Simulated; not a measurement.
One change: `ClC[SiH2][GeH3]` becomes `P[SiH2]CCl`.

PBE0-D4/def2-TZVP geometries, multiplicity 1. Each molecule was computed in one conformer, which needn't be the lowest.

Scalar relativity is left out up to krypton.

| property | `ClC[SiH2][GeH3]` |
| --- | --- |
| HOMO–LUMO gap (PBE0/def2-TZVPP) / eV | 8.00 |
| HOMO–LUMO gap (ωB97M-V/def2-TZVPP) / eV | 11.84 |
| HOMO energy (ωB97M-V/def2-TZVPP) / eV | -10.27 |
| size of the dipole moment (B3LYP/def2-TZVPP) / D | 1.55 |
| HOMO energy (PBE0/def2-TZVPP) / eV | -8.13 |
| HOMO–LUMO gap (PBE/def2-TZVPP) / eV | 5.80 |

Question: What does the change do to each property? (An estimate is asked.)

Answer: Computed: 
```json
{"property": "HOMO–LUMO gap (PBE0/def2-TZVPP) / eV", "`P[SiH2]CCl`": "7.75", "shift": "-0.25"}
{"property": "HOMO–LUMO gap (ωB97M-V/def2-TZVPP) / eV", "`P[SiH2]CCl`": "11.65", "shift": "-0.19"}
{"property": "HOMO energy (ωB97M-V/def2-TZVPP) / eV", "`P[SiH2]CCl`": "-9.78", "shift": "0.49"}
{"property": "size of the dipole moment (B3LYP/def2-TZVPP) / D", "`P[SiH2]CCl`": "1.55", "shift": "0.00"}
{"property": "HOMO energy (PBE0/def2-TZVPP) / eV", "`P[SiH2]CCl`": "-7.66", "shift": "0.47"}
{"property": "HOMO–LUMO gap (PBE/def2-TZVPP) / eV", "`P[SiH2]CCl`": "5.63", "shift": "-0.17"}
```

With PBE0 the HOMO rises by 0.47 eV and the LUMO rises by 0.21 eV, so the gap narrows by about 0.26 eV. PBE moves the HOMO by 0.29 eV and ωB97M-V by 0.49 eV. Dipoles are sizes alone; their direction can turn.

B3LYP here is the variant with VWN-RPA as its local correlation; programs differ in this.

Positive LUMOs are unbound, so they and the gaps depend on the basis.

Wall times of runs on species here (10 to 11 atoms): PBE0-D4/def2-TZVPP single point (2 runs), 4.4 to 5 s each on 2 to 4 threads; B97M-V/def2-TZVPP single point, 17 s on 2 threads; wB97M-V/def2-TZVPP single point (2 runs), 16 to 20 s each on 2 to 4 threads; PBE0-D4/def2-TZVP relaxation (2 runs), 28 to 44 s each on 2 to 4 threads; PBE0-D4/def2-TZVP vibrational analysis, 3.4 min on 2 threads. The processor was Arm Neoverse V1. The hosts were shared, and the program was a development build.
